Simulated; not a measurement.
Ideal-gas functions of Br₂FHSi (`F[SiH](Br)Br`) at 298.15 K and 1 bar, from a frequency run at PBE0-D4/def2-TZVP.

Molar mass 207.9 g/mol, point group Cs (symmetry number 1), electronic degeneracy 1, moments of inertia 136.345, 532.302, 643.233 u Å². Harmonic wavenumbers (cm⁻¹, unscaled): 118, 206, 249, 411, 498, 787, 807, 921, 2300.

Use S(trans) = R[1.5 ln M + 2.5 ln T − 1.1517]; rotational temperatures θ = 24.2544 K / I; S(rot) = R[ln(√π/σ · √(T³/θAθBθC)) + 1.5]; for each mode x = 1.438777 ν̃/T, S = R[x/(eˣ − 1) − ln(1 − e⁻ˣ)] and H = RT x/(eˣ − 1); 1 cm⁻¹ = 0.0119627 kJ/mol; R = 8.31446 J/(mol·K).

Problem. By hand: the entropy, in J/(mol·K).

Solution. Translation 175.4. Rotation: θ = 0.1779, 0.0456, 0.0377 K, giving 121.9. Vibration, mode by mode: 13.11, 8.70, 7.27, 3.86, 2.77, 0.91, 0.84, 0.54, 0.00, in all 38.0. Electronic 0.0. Sum 335.3 J/(mol·K).

Problem. By hand: H − E and G − E in kJ/mol, counted from the electronic energy.

Solution. Zero-point energy ½ × 6297 × 0.0119627 = 37.7; thermal vibration 6.5; translation, rotation and pV give 4 RT = 9.9. H − E = 54.1 kJ/mol, and G − E = 54.1 − 298.15 × 335.3/1000 = -45.9 kJ/mol.

Vibration gives 11 % of the entropy, 13.1 J/(mol·K) of it from the mode under 150 cm⁻¹: soft modes count most, and the harmonic formula is weakest for them.

Wall times of runs on this molecule (5 atoms): PBE0-D4/def2-TZVP relaxation, 15 s; PBE0-D4/def2-TZVP vibrational analysis, 58 s. They ran on 4 threads of Arm Neoverse V2. The hosts were shared with other jobs. The program was a development build.
